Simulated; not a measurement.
The numbers below are computed, except where a source is named.
Problem. These are the eigenvalues of the occupied orbitals of an atom or ion with whole-number occupations (eV). Code: a radial shooting solver on a logarithmic mesh with Libxc functionals. Model: scalar-relativistic Kohn-Sham, BLYP, spin-polarised, spherical densities, finite nucleus; Fermi nuclear charge, rms radius of each element as measured or else 0.836 A^(1/3) + 0.57 fm.

| orbital | eigenvalue |
|---|---|
| 1s down | -122211.6 |
| 1s up | -122211.6 |
| 2s up | -23063.72 |
| 2s down | -23063.70 |
| 2p up | -19035.04 |
| 2p down | -19035.02 |
| 3s up | -5883.510 |
| 3s down | -5882.986 |
| 3p up | -4770.425 |
| 3p down | -4769.878 |
| 3d up | -3832.680 |
| 3d down | -3832.253 |
| 4s up | -1536.880 |
| 4s down | -1536.534 |
| 4p up | -1173.350 |
| 4p down | -1173.062 |
| 4d up | -817.3624 |
| 4d down | -817.0459 |
| 4f up | -444.1333 |
| 4f down | -443.6281 |
| 5s up | -364.8644 |
| 5s down | -363.1486 |
| 5p up | -251.3166 |
| 5p down | -249.0628 |
| 5d up | -134.3405 |
| 5d down | -131.5820 |
| 6s up | -76.1286 |
| 6s down | -73.4359 |
| 6p up | -48.3395 |
| 6p down | -46.3001 |
| 5f up | -29.2276 |

Which element is it, and in what charge state? The configuration may be excited. Open shells, if any, are filled with parallel spins first.

Solution. Z = 94, plutonium, charge +3: Pu3+ in [Rn] 5f5. The list shows which subshells hold electrons but not how many an open one holds; the 1s level, -4491.2 hartree, gives Z - s = 94.8 by -(Z - s)^2/2, which with screening and relativity narrows Z to a few neighbours, and the depths of the outer levels then fix element, charge and occupations together.

Time and hardware: the run behind this took 0.46 s (wall time) on one thread (processor not recorded).
